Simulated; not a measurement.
Yb11+, 59 electrons, occupied as [Kr] 4d9 4f9 5s2 5p3 (not the ground configuration). Calculated with a radial shooting solver on a logarithmic mesh with Libxc functionals: scalar-relativistic Kohn-Sham, PBEsol, spin-polarised, spherical densities, finite nucleus; open shells are filled with parallel spins first (spin-orbit coupling, left out, can overturn this in heavy ions); Fermi nuclear charge, rms radius 5.3108 fm.

Normalised radial functions P(r) = r R(r), r in bohr:

r,4d down,5s up,4f down
0.001406,0.0000,0.0843,0.0000
0.002114,0.0001,0.1131,0.0000
0.003179,0.0003,0.1470,0.0000
0.004743,0.0010,0.1811,0.0000
0.007132,0.0030,0.2063,0.0000
0.01064,0.0086,0.2018,0.0001
0.016,0.0247,0.1382,0.0004
0.02406,0.0674,-0.0088,0.0016
0.0359,0.1665,-0.2081,0.0064
0.05398,0.3693,-0.3295,0.0243
0.08118,0.6727,-0.1497,0.0822
0.1211,0.8852,0.2991,0.2334
0.1821,0.5843,0.4298,0.5514
0.2717,-0.4217,-0.2312,0.9920
0.4086,-1.4105,-0.6707,1.3128
0.6144,-1.3289,0.2689,1.1946
0.9166,-0.5756,1.1836,0.7180
1.378,-0.0990,0.7786,0.2439
2.073,-0.0048,0.1436,0.0351
3.092,0.0000,0.0058,0.0014

4d down: eigenvalue -407.16 eV, 1 radial node at r = 0.235 bohr, <r> = 0.540 bohr, 90 % of the charge inside 0.805 bohr. 5s up: eigenvalue -249.21 eV, 4 radial nodes at r = 0.0236, 0.0938, 0.243, 0.565 bohr, <r> = 1.03 bohr, 90 % of the charge inside 1.45 bohr. 4f down: eigenvalue -225.12 eV, 0 radial nodes, <r> = 0.592 bohr, 90 % of the charge inside 0.942 bohr.

Time and hardware: the run behind this took 0.32 s of wall time on one thread (processor not recorded).
